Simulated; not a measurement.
Someone proposes this structure and relaxes it. [CH(CH3)2]−, start shape: trigonal planar.

```xyz
10

C      0.6080     0.0000     0.0000
H      1.6733     0.0000     0.0000
C     -0.1487     1.3106     0.0000
H     -0.3306     1.6257    -1.0275
H     -1.1012     1.1808     0.5137
H      0.4400     2.0706     0.5137
C     -0.1487    -1.3106     0.0000
H     -0.3306    -1.6257    -1.0275
H      0.4400    -2.0706     0.5137
H     -1.1012    -1.1808     0.5137
```
Charge -1, spin multiplicity 1.

### Question
Where does a relaxation with PBE0-D3(BJ)/def2-TZVPD, restricted take it?

### Answer
After 10 energy evaluations the energy has fallen by 15.3 kcal/mol and the intended bonds are there, in a shape that is pyramidal, angles summing to 327°. The end point (Cs): minimum.

Final geometry:
Bonds (Å): C1–H2 1.103, C1–C3 1.504, C1–C7 1.504, C3–H4 1.136, C3–H5 1.102, C3–H6 1.098, C7–H8 1.136, C7–H9 1.098, C7–H10 1.102; angles (°): H2–C1–C3 108.7, H2–C1–C7 108.7, C3–C1–C7 110.0, C1–C3–H4 114.7, C1–C3–H5 112.3, C1–C3–H6 112.4, H4–C3–H5 104.3, H4–C3–H6 106.3, H5–C3–H6 106.2, C1–C7–H8 114.7, C1–C7–H9 112.4, C1–C7–H10 112.3, H8–C7–H9 106.3, H8–C7–H10 104.3, H9–C7–H10 106.2.

Bonds are judged by distance (1.2 times the sum of covalent radii, 1.32 for bridging hydrogen, 1.5 where pieces are held stiffly; atoms across a flat four-ring of two O, N, S or halogen bridges, and doubly bridged s-block atoms, are not joined).
